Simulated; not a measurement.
Born–Oppenheimer molecular dynamics of H$_{3}$O$_{4}$Si (8 atoms, charge -1, multiplicity 1). It goes on from the last frame of an earlier run, with new velocities.

Method: RKS PBE/STO-3G.

```
ensemble        : NVT, Langevin thermostat
time step       : 0.5 fs
steps asked     : 400
set temperature : 400 K
friction        : 0.01 /fs
seed            : 803885
```

Frames 10 fs apart, positions in Å.

Velocities at 35.0 fs (Å/ps):

```
O -2.86 -2.14 -2.73
Si 1.01 2.41 0.20
O -3.45 -0.44 2.38
O 2.17 0.30 1.63
O -4.92 1.62 -2.51
H -11.43 10.02 -5.29
H -8.79 -4.37 -4.55
H 13.08 15.66 -4.85
```

```xyz
8
Properties=species:S:1:pos:R:3 time_fs=35.0 energy_less_start_eV=0.185 T=114
O -1.555 0.298 1.030
Si -0.208 0.081 0.210
O 1.358 -0.050 1.107
O 0.034 1.161 -1.165
O 0.224 -1.336 -0.982
H 1.108 0.450 2.003
H -0.086 0.426 -1.887
H -0.283 -2.151 -0.560
8
Properties=species:S:1:pos:R:3 time_fs=45.0 energy_less_start_eV=0.135 T=206
O -1.579 0.261 1.009
Si -0.198 0.084 0.194
O 1.314 -0.049 1.133
O 0.054 1.179 -1.166
O 0.179 -1.297 -0.988
H 0.986 0.501 1.980
H -0.031 0.445 -1.898
H -0.301 -2.118 -0.574
8
Properties=species:S:1:pos:R:3 time_fs=55.0 energy_less_start_eV=0.098 T=166
O -1.571 0.204 0.989
Si -0.207 0.054 0.188
O 1.263 -0.028 1.179
O 0.084 1.227 -1.200
O 0.155 -1.265 -0.956
H 0.967 0.459 2.059
H 0.197 0.507 -1.940
H -0.328 -2.099 -0.639
8
Properties=species:S:1:pos:R:3 time_fs=65.0 energy_less_start_eV=0.091 T=150
O -1.601 0.170 0.977
Si -0.234 0.035 0.165
O 1.269 -0.005 1.219
O 0.115 1.258 -1.194
O 0.167 -1.283 -0.946
H 0.800 0.510 2.007
H 0.401 0.552 -1.902
H -0.339 -2.055 -0.508
8
Properties=species:S:1:pos:R:3 time_fs=75.0 energy_less_start_eV=0.079 T=205
O -1.627 0.154 0.969
Si -0.258 0.031 0.119
O 1.253 0.030 1.245
O 0.140 1.251 -1.177
O 0.174 -1.343 -0.963
H 0.794 0.486 2.071
H 0.456 0.558 -1.893
H -0.284 -2.101 -0.464
8
Properties=species:S:1:pos:R:3 time_fs=85.0 energy_less_start_eV=0.126 T=193
O -1.632 0.164 0.940
Si -0.292 0.009 0.110
O 1.205 0.094 1.234
O 0.162 1.224 -1.121
O 0.188 -1.406 -0.971
H 0.824 0.433 2.151
H 0.410 0.567 -1.895
H -0.245 -2.192 -0.516
8
Properties=species:S:1:pos:R:3 time_fs=95.0 energy_less_start_eV=0.078 T=240
O -1.649 0.155 0.894
Si -0.276 -0.043 0.134
O 1.162 0.130 1.212
O 0.171 1.199 -1.055
O 0.197 -1.433 -0.973
H 0.575 0.413 2.036
H 0.429 0.566 -1.849
H -0.322 -2.202 -0.568
8
Properties=species:S:1:pos:R:3 time_fs=105.0 energy_less_start_eV=0.115 T=174
O -1.687 0.140 0.864
Si -0.251 -0.089 0.155
O 1.139 0.141 1.230
O 0.173 1.185 -1.029
O 0.194 -1.419 -0.961
H 0.610 0.403 2.103
H 0.514 0.634 -1.846
H -0.418 -2.146 -0.602
8
Properties=species:S:1:pos:R:3 time_fs=115.0 energy_less_start_eV=0.162 T=151
O -1.698 0.068 0.821
Si -0.294 -0.102 0.167
O 1.142 0.152 1.266
O 0.181 1.162 -1.006
O 0.164 -1.408 -0.975
H 0.739 0.387 2.195
H 0.560 0.588 -1.769
H -0.486 -2.168 -0.785
8
Properties=species:S:1:pos:R:3 time_fs=125.0 energy_less_start_eV=0.116 T=232
O -1.765 -0.017 0.823
Si -0.298 -0.094 0.196
O 1.167 0.140 1.276
O 0.191 1.131 -0.993
O 0.136 -1.400 -0.987
H 0.623 0.315 2.134
H 0.435 0.450 -1.728
H -0.540 -2.162 -0.894
8
Properties=species:S:1:pos:R:3 time_fs=135.0 energy_less_start_eV=0.100 T=204
O -1.820 -0.104 0.810
Si -0.310 -0.076 0.217
O 1.148 0.099 1.255
O 0.190 1.118 -1.006
O 0.142 -1.371 -0.996
H 0.607 0.187 2.144
H 0.230 0.456 -1.805
H -0.651 -2.007 -0.828
8
Properties=species:S:1:pos:R:3 time_fs=145.0 energy_less_start_eV=0.102 T=263
O -1.794 -0.172 0.800
Si -0.333 -0.063 0.210
O 1.113 0.044 1.238
O 0.203 1.142 -1.042
O 0.148 -1.347 -0.985
H 0.788 0.055 2.239
H 0.031 0.504 -1.850
H -0.655 -1.991 -0.917
```

Of the whole run (200 fs, mean temperature of the second half 252 K): The mean temperature of the second half is 37 % below the set value. A run of 0.2 ps of so small a system gives no equilibrium averages. Limits of this set-up: minimal basis, an anion without diffuse functions, the dipole of an ion depends on the origin.

Run time: 7.5 min on 1 thread of Arm Neoverse V1 (shared host), peak memory 0.077 GiB.
